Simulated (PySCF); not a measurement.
Numbering as in the mapped SMILES `[CH3:1][GeH2:2][c:3]1[cH:4][cH:5][cH:6][o:7]1`; H(Xn) means a hydrogen on atom n.

Geometry: PBE0-D3(BJ)/def2-SVP; GIAO shifts from PySCF, gas phase, non-relativistic, averaged over equivalent atoms.

At PBE0/pcSseg-1 (183 basis functions, 64 s wall time on 1 thread of an Arm Neoverse N1, shared host):
```csv
atoms,δ (ppm)
C3,157.2
C6,151.7
C4,127.3
C5,115.4
C1,-5.7
Ge2,-164.0
O7,321.5
H(C6),7.66
H(C4),6.87
H(C5),6.52
H(Ge2),4.54
H(C1),0.46
```

Scale: $^{13}$C (σref 184.41), $^{1}$H (σref 31.27) against TMS; GeMe4 for $^{73}$Ge (σref 1330.28); $^{17}$O (σref 334.56) against H2O (reference shieldings calculated alike).

What do these become at B97-2/pcSseg-1?

Results:


```
 atoms  δ at B97-2/pcSseg-1  change
    C3                154.3    -2.9
    C6                148.5    -3.2
    C4                124.5    -2.8
    C5                112.8    -2.6
    C1                 -4.6    +1.1
   Ge2               -163.2    +0.8
    O7                313.7    -7.8
 H(C6)                 7.62   -0.04
 H(C4)                 6.81   -0.06
 H(C5)                 6.46   -0.06
H(Ge2)                 4.49   -0.05
 H(C1)                 0.49   +0.03
```

References, each an isolated molecule treated in the same way: $^{13}$C (σ = 183.69 ppm), $^{1}$H (σ = 31.38 ppm) vs TMS; $^{73}$Ge (σ = 1321.30 ppm) against GeMe4; $^{17}$O (σ = 331.62 ppm) against H2O.

The largest change is at O7 (aromatic ring oxygen). Cost: 183 basis functions, 47 s wall time on 1 thread of an Arm Neoverse N1, shared host. The order of the carbon signals is the same at both levels.

Relativistic effects, spin–orbit coupling among them, are left out; they matter for Ge and for the light atoms bonded to it. Unscaled 17O shifts of doubly bonded oxygen tend to come out too high, by tens of ppm or more. Experimental scales use liquid or dissolved standards, which lie at an offset from isolated H2O (liquid H2O: subtract about 36 ppm).
